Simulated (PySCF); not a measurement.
**¹⁹F chemical shifts**

[PySCF 2.14: structure optimised with GFN2-xTB; PBE0/pcSseg-1 with gauge-including orbitals; one conformer; equivalent nuclei averaged; non-relativistic; no solvent model]

Shieldings were converted by a linear fit to measured shifts: ¹⁹F (scatter 6.0 ppm rms, 7.0 ppm with the 5 outliers that the fit left out vs CFCl3, solution or neat liquid, with a term for F on sp3 carbon). A few per cent of atoms miss by over 2 rms, more outside the fitted compound classes.

(1) Give the ¹⁹F shifts of `FC(F)=C(F)CC=S`, `F/C=C/C[SiH2]CO[SiH3]`.

(2) Order these by ¹⁹F shift, lowest first.
A. F/C=C\O[SiH2]CC[SiH3]
B. F/C=C/C[SiH2]CO[SiH3]
C. O=C1C[C@@H](F)O1

Results:

(1) 
```json
{"compound": "[F:1][C:2]([F:3])=[C:4]([F:5])[CH2:6][CH:7]=[S:8]", "environment": "F3: vinylic fluorine", "δ (ppm)": "-101.9"}
{"compound": "[F:1][C:2]([F:3])=[C:4]([F:5])[CH2:6][CH:7]=[S:8]", "environment": "F1: vinylic fluorine", "δ (ppm)": "-117.6"}
{"compound": "[F:1][C:2]([F:3])=[C:4]([F:5])[CH2:6][CH:7]=[S:8]", "environment": "F5: vinylic fluorine", "δ (ppm)": "-181.3"}
{"compound": "F/C=C/C[SiH2]CO[SiH3]", "environment": "vinylic fluorine", "δ (ppm)": "-121.7"}
```

(2) A (-172.5 ppm, vinylic fluorine), C (-130.2 ppm, fluorine on an sp3 carbon), B (-121.7 ppm, vinylic fluorine).

Time and hardware: 5 timed runs behind this (PBE0/pcSseg-1 NMR shielding; inputs of 9 to 19 atoms) took 7 to 61 s of wall time each (median 39 s), on one thread of various Arm Neoverse processors (where recorded). Some hosts were shared with other jobs.
